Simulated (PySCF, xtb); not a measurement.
In(H)3(PH3) (H6InP), SMILES P.[InH3] (of its parts, which are bonded in the computed structure), neutral, multiplicity 1.

GFN2-xTB in xtb at its own geometry gives an orbital gap of 4.50 eV and a dipole moment of 4.11 D.

Geometry optimised at B3LYP-D3(BJ)/def2-TZVP. The def2 effective core potentials stand for the cores of In; spin–orbit coupling is left out.

**Question.** What does B3LYP/def2-TZVPD (PySCF) give? (An estimate is asked for; the answer gives what the named calculation found.)

**Answer.** gap 6.52 eV (levels -7.43 and -0.91 eV), dipole 3.52 D.
